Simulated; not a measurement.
Species: Ta3+. Configuration: [Kr] 4d10 4f14 5s2 5p5.5 5d2 6s0.5 (fractional occupations, a model configuration). All-electron calculation, Dirac Kohn-Sham, PBE, spin-unpolarised, spherical densities, finite nucleus; open shells are shared between the two j in proportion to 2j + 1; Fermi nuclear charge, rms radius 5.3507 fm. Program: a radial shooting solver on a logarithmic mesh with Libxc functionals.

X-ray form factor f0, the Fourier transform of the density (f0(0) = 70):

sin(theta)/lambda (1/angstrom)  f0 (electrons)
0.05                                    69.326
0.1                                     67.449
0.15                                    64.721
0.2                                     61.521
0.25                                    58.144
0.3                                     54.777
0.4                                     48.456
0.5                                     42.933
0.6                                     38.206
0.8                                     30.650
1                                       25.041
1.25                                    20.245
1.5                                     17.249
2                                       13.674

Time and hardware: the calculation behind this needed 0.19 s of wall time on one thread of AMD EPYC 7R43. The host was shared, so the time is rough.
